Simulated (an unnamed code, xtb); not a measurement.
One start relaxed at several levels (xtb for GFN2-xTB, else the unnamed code in def2-TZVP; the unnamed code runs restricted): Ge2Cl4, start arrangement: three ligands on one centre, atom Ge1.

```xyz
6

Ge    -0.1701    -0.6334    -0.2001
Ge     0.5716     0.9387     1.4547
Cl    -0.5148     0.4040    -2.1322
Cl    -2.0652    -1.5868     0.4540
Cl     1.3659    -2.2093    -0.4923
Cl     0.8126     3.0867     0.9159
```
Charge 0, spin multiplicity 1.

Bonds are judged by distance (1.2 times the sum of covalent radii, 1.32 for bridging hydrogen, 1.5 where pieces are held stiffly; atoms across a flat four-ring of two O, N, S or halogen bridges, and doubly bridged s-block atoms, are not joined).

```json
[
 {"level": "GFN2-xTB", "first stationary point": "not proven a minimum (small imaginary modes left: 14i cm⁻¹)", "lowering from it (kcal/mol)": "0.0", "final structure": "network as at the start; three-dimensional, 5 bonds (4 Cl with 1 neighbour, 1 Ge with 2 neighbours, 1 Ge with 4 neighbours) [Cl][Ge][Ge]([Cl])([Cl])[Cl]", "point group": "Cs", "Cl–Ge bonds (Å)": "2.093 to 2.185", "Ge–Ge bonds (Å)": "2.662", "lowest mode (cm⁻¹)": "14i", "rough cost (core-s, shared machine)": "-"},
 {"level": "B3LYP (VWN5)-D3(BJ)", "first stationary point": "not proven a minimum (small imaginary modes left: 12i cm⁻¹)", "lowering from it (kcal/mol)": "0.0", "final structure": "network as at the start; three-dimensional, 5 bonds (4 Cl with 1 neighbour, 1 Ge with 2 neighbours, 1 Ge with 4 neighbours) [Cl][Ge][Ge]([Cl])([Cl])[Cl]", "point group": "Cs", "Cl–Ge bonds (Å)": "___", "Ge–Ge bonds (Å)": "___", "lowest mode (cm⁻¹)": "12i", "rough cost (core-s, shared machine)": "500"}
]
```

Problem. Estimate the withheld B3LYP (VWN5)-D3(BJ) entries.

Solution. 
- B3LYP (VWN5)-D3(BJ), Cl–Ge bonds (Å): 2.167 to 2.186
- B3LYP (VWN5)-D3(BJ), Ge–Ge bonds (Å): 2.579

GFN2-xTB: Another start of this set ends 40.9 kcal/mol lower at this level ([Cl][Ge]1<-[Cl][Ge]([Cl])<-[Cl]1; C2v).
B3LYP (VWN5)-D3(BJ): Another start of this set ends 13.4 kcal/mol lower at this level ([Cl][Ge]1<-[Cl][Ge]([Cl])<-[Cl]1; C2v).
